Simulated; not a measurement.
All-electron atom: Fm4+ in [Hg] 5f10 6p5.75 7p0.25 (fractional occupations, a model configuration). Method: Dirac Kohn-Sham, RPBE, spin-unpolarised, spherical densities, finite nucleus; open shells fill j = l - 1/2 first; Fermi nuclear charge, rms radius 5.89 fm (estimated from 0.836 A^(1/3) + 0.57 fm); computed with a radial shooting solver on a logarithmic mesh with Libxc functionals.

Radial electron density D(r) = 4 pi r^2 rho(r):

r (bohr),D(r) (e/bohr)
0.0006835,22.90
0.0009337,33.70
0.001276,48.52
0.001757,68.52
0.0024,92.52
0.003279,119.1
0.004479,144.0
0.006119,160.5
0.00836,162.6
0.01142,151.5
0.01573,141.5
0.02149,153.8
0.02935,185.2
0.0401,196.1
0.05479,169.8
0.07485,166.9
0.1023,195.4
0.1408,158.9
0.1924,127.9
0.2628,146.0
0.359,92.98
0.4905,53.16
0.6701,48.00
0.9155,29.93
1.261,16.13
1.722,6.593
2.353,1.402
3.215,0.2129
4.392,0.03823
5.999,0.002596

D(r) has 4 maxima, at r = 0.00747, 0.0370, 0.105, 0.255 bohr, and minima at 0.0160, 0.0653, 0.183 bohr, inside which lie 2.12, 10.78, 30.25 electrons.

Cost: the calculation behind this took 0.35 s of wall time on one thread (processor not recorded).
